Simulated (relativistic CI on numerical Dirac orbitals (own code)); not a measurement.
Radial Dirac CI calculation of Th54+.

Command:

```sh
python run_levels.py task.json out
```

Input:

```
atom Th  Z=90  charge=54  electrons=36
nucleus A=232  rms_radius_fm=5.7848
hamiltonian dirac-coulomb  breit=on  qed=on  c_scale=1
orbitals kli  potential=per-configuration
slater_scale 1
correlation none
mixing on
grid step=0.0125 r_max=2.7
scf mixing=0.7 start=green max_iterations=150 tolerance=2e-08 node_fill=0.05
configurations
  [Ar] 3d10 4s2 4p6
  [Ar] 3d10 4s2 4p5 4d
  [Ar] 3d10 4s2 4p4 4d2
end
```

Output:

```
SCF 1: [Ar] 3d10 4s2 4p6
 iter      energy (Ha)   residual   last orbital (Ha)
    1    -24040.345620   8.06e+00   -178.10132
    2    -24276.708686   1.74e+00   -135.90361
    3    -24287.521209   6.97e-02   -124.45923
    4    -24287.548287   1.45e-02   -124.20345
    5    -24287.550344   5.90e-04   -124.12597
    6    -24287.550295   7.81e-06   -124.12900
    7    -24287.550295   1.19e-06   -124.12895
    8    -24287.550295   4.65e-08   -124.12895
    9    -24287.550295   1.32e-10   -124.12895
SCF 2: [Ar] 3d10 4s2 4p5 4d
 iter      energy (Ha)   residual   last orbital (Ha)
    1    -24026.022111   8.06e+00   -170.75827
    2    -24264.095247   1.74e+00   -126.14083
    3    -24274.901527   7.05e-02   -114.34762
    4    -24274.930899   1.46e-02   -114.11162
    5    -24274.932818   6.04e-04   -114.03047
    6    -24274.932775   8.05e-06   -114.03377
    7    -24274.932775   1.44e-06   -114.03372
    8    -24274.932775   5.29e-08   -114.03372
    9    -24274.932775   8.89e-11   -114.03372
SCF 3: [Ar] 3d10 4s2 4p4 4d2
 iter      energy (Ha)   residual   last orbital (Ha)
    1    -24011.513119   8.07e+00   -170.75827
    2    -24251.326199   1.74e+00   -126.02235
    3    -24262.129711   7.02e-02   -114.24590
    4    -24262.160000   1.46e-02   -114.01400
    5    -24262.161778   5.88e-04   -113.93162
    6    -24262.161741   8.63e-06   -113.93483
    7    -24262.161741   2.06e-06   -113.93478
    8    -24262.161741   7.46e-08   -113.93477
    9    -24262.161741   5.16e-11   -113.93477
orbital energies (Ha): 3s -292.6485  3p1/2 -280.9051  3p3/2 -250.9803  3d3/2 -232.6807  3d5/2 -226.4621  4s -139.3101  4p1/2 -134.0843  4p3/2 -124.1289
configuration averages (Ha): Dirac-Coulomb, Breit, QED
  4p6                         -24287.550295   33.482970   24.312338
  4p5 4d                      -24274.932775   33.393256   24.293479
  4p4 4d2                     -24262.161741   33.304477   24.274611
levels: no., configuration, term, J, E (cm-1), weight
   1 4p6                    1S   0                0.0  0.99
   2 4p5 4d                 3P*  0          1715235.7  1.00
   3 4p5 4d                 3P*  1          1775463.4  0.67
   4 4p5 4d                 3F*  3          1798777.4  0.55
   5 4p5 4d                 3D*  2          1813905.3  0.53
   6 4p5 4d                 3F*  4          2201555.8  1.00
   7 4p5 4d                 1D*  2          2226712.6  0.47
   8 4p5 4d                 3D*  3          2284574.4  0.70
   9 4p5 4d                 1P*  1          2472758.7  0.53
  10 4p4 4d2                5D   0          3427602.8  0.45
  11 4p4 4d2                5D   1          3476296.6  0.39
  12 4p4 4d2                3F   3          3490816.4  0.22
  13 4p4 4d2                5F   2          3499117.9  0.22
  14 4p4 4d2                3G   4          3521813.5  0.22
lowest total energy -24229.993491 Ha
end: converged
```

Against the reference input this run has: SCF mixing 0.7. The reference run ends at -24229.993491 Ha with Breit and QED terms. The change (SCF mixing 0.7) leaves the energy and the levels as they were.
